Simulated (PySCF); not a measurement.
Intended: Cl3NbO, charge -1, doublet, at a GFN2-xTB geometry (such geometries of metal compounds can be far from the true shape) (the multiplicity is a formal guess) (all electrons, no relativity), PySCF with MN15/3-21G.

Here is a job for PySCF.
```python
from pyscf import gto, scf, dft

mol = gto.M(
    atom='''
Nb    0.26374544   -0.31008028   -0.17162870
O     1.77939030   -0.64239807   -0.83029859
Cl    0.65892793    1.21837753    1.63717132
Cl   -0.76825073    1.60379965   -1.16911086
Cl   -1.36412926   -1.77203155    0.33659633
''',
    basis='3-21g',
    charge=-1,
    spin=3,
    verbose=4,
)

mf = dft.UKS(mol)
mf.xc = 'mn15'
mf.kernel()
```

Output, abridged:

```
PySCF version 2.14.0

[INPUT] verbose = 4
[INPUT] num. atoms = 5
[INPUT] num. electrons = 101
[INPUT] charge = -1
[INPUT] spin (= nelec alpha-beta = 2S) = 3
[INPUT] symmetry False subgroup None
[INPUT] Mole.unit = angstrom
[INPUT] Symbol           X                Y                Z      unit          X                Y                Z       unit  Magmom
[INPUT]  1 Nb     0.263745440000  -0.310080280000  -0.171628700000 AA    0.498406648203  -0.585966805828  -0.324331238115 Bohr   0.0
[INPUT]  2 O      1.779390300000  -0.642398070000  -0.830298590000 AA    3.362560335708  -1.213956415249  -1.569036936713 Bohr   0.0
[INPUT]  3 Cl     0.658927930000   1.218377530000   1.637171320000 AA    1.245193323527   2.302399848024   3.093805413793 Bohr   0.0
[INPUT]  4 Cl    -0.768250730000   1.603799650000  -1.169110860000 AA   -1.451783474697   3.030742097173  -2.209299334655 Bohr   0.0
[INPUT]  5 Cl    -1.364129260000  -1.772031550000   0.336596330000 AA   -2.577830699906  -3.348654313589   0.636074878234 Bohr   0.0

nuclear repulsion = 767.206710626849
number of shells = 40
number of NR pGTOs = 177
number of NR cGTOs = 84
basis = 3-21g
ecp = {}

******** <class 'pyscf.dft.uks.UKS'> ********
method = UKS
initial guess = minao
damping factor = 0
level_shift factor = 0
DIIS = <class 'pyscf.scf.diis.CDIIS'>
diis_start_cycle = 1
diis_space = 8
diis_damp = 0
SCF conv_tol = 1e-09
SCF conv_tol_grad = None
SCF max_cycles = 50
direct_scf = True
direct_scf_tol = 1e-13
number electrons alpha = 52  beta = 49
XC library pyscf.dft.libxc version 7.1.2
    S. Lehtola, C. Steigemann, M. J. T. Oliveira, and M. A. L. Marques,  SoftwareX 7, 1–5 (2018)
XC functionals = mn15
    H. S. Yu, X. He, S. L. Li, and D. G. Truhlar,  Chem. Sci. 7, 5032–5051 (2016)
    H. S. Yu, X. He, S. L. Li, and D. G. Truhlar,  Chem. Sci. 7, 5032–5051 (2016)
radial grids:
    Treutler-Ahlrichs [JCP 102, 346 (1995); DOI:10.1063/1.469408] (M4) radial grids

becke partition: Becke, JCP 88, 2547 (1988); DOI:10.1063/1.454033
pruning grids: <function nwchem_prune>
grids dens level: 3
symmetrized grids: False
atomic radii adjust function: <function treutler_atomic_radii_adjust>
small_rho_cutoff = 0
Set gradient conv threshold to 3.16228e-05
tot grids = 93160
init E= -5179.96287948911

cycle= 1 E= -5185.5246939346  delta_E= -5.56  |g|= 0.695  |ddm|= 2.33

cycle= 2 E= -5184.42461102088  delta_E=  1.1  |g|= 1.61  |ddm|= 2.25

cycle= 3 E= -5185.69756996719  delta_E= -1.27  |g|= 0.433  |ddm|= 1.81

cycle= 4 E= -5185.77645877931  delta_E= -0.0789  |g|= 0.133  |ddm|= 0.462

cycle= 5 E= -5185.78838398846  delta_E= -0.0119  |g|= 0.039  |ddm|= 0.218

cycle= 6 E= -5185.78955812441  delta_E= -0.00117  |g|= 0.0193  |ddm|= 0.0755

cycle= 7 E= -5185.79005533287  delta_E= -0.000497  |g|= 0.0103  |ddm|= 0.0515

cycle= 8 E= -5185.79030386108  delta_E= -0.000249  |g|= 0.00655  |ddm|= 0.0412

cycle= 9 E= -5185.79049915714  delta_E= -0.000195  |g|= 0.00305  |ddm|= 0.0524

cycle= 10 E= -5185.79054581781  delta_E= -4.67e-05  |g|= 0.00166  |ddm|= 0.0237

cycle= 11 E= -5185.79056920575  delta_E= -2.34e-05  |g|= 0.000678  |ddm|= 0.0198

cycle= 12 E= -5185.79057648704  delta_E= -7.28e-06  |g|= 0.000496  |ddm|= 0.00973

cycle= 13 E= -5185.79058096038  delta_E= -4.47e-06  |g|= 0.000351  |ddm|= 0.0074

cycle= 14 E= -5185.79058498693  delta_E= -4.03e-06  |g|= 0.000301  |ddm|= 0.00942

cycle= 15 E= -5185.79058632423  delta_E= -1.34e-06  |g|= 0.000223  |ddm|= 0.00467

cycle= 16 E= -5185.79058739957  delta_E= -1.08e-06  |g|= 0.000194  |ddm|= 0.0059

cycle= 17 E= -5185.79058749866  delta_E= -9.91e-08  |g|= 0.000166  |ddm|= 0.000723

cycle= 18 E= -5185.79058778977  delta_E= -2.91e-07  |g|= 0.000106  |ddm|= 0.00356

cycle= 19 E= -5185.79058786781  delta_E= -7.8e-08  |g|= 5.01e-05  |ddm|= 0.00194

cycle= 20 E= -5185.79058788333  delta_E= -1.55e-08  |g|= 3.08e-05  |ddm|= 0.000578

cycle= 21 E= -5185.7905878865  delta_E= -3.17e-09  |g|= 1.28e-05  |ddm|= 0.000312

cycle= 22 E= -5185.79058788814  delta_E= -1.65e-09  |g|= 6.73e-06  |ddm|= 0.00015

cycle= 23 E= -5185.79058788866  delta_E= -5.2e-10  |g|= 4.29e-06  |ddm|= 8.33e-05

Extra cycle  E= -5185.79058788885  delta_E= -1.88e-10  |g|= 3.95e-06  |ddm|= 3.72e-05
converged SCF energy = -5185.79058788885  <S^2> = 3.7569068  2S+1 = 4.0034519
```

Task: Why isn't this the intended calculation, and what should change?

Result: The spin was typed as 3, another state of the same parity. The run ends without an error, but with the wrong result: -5185.79059 Eh against -5185.94986 Eh for the correct input (99.9 kcal/mol). Signs: electrons (alpha, beta) 52, 49 in place of 51, 50; <S^2> 3.76 in place of 0.76. Mend: spin=1.
```diff
     charge=-1,
-    spin=3,
+    spin=1,
 )
```
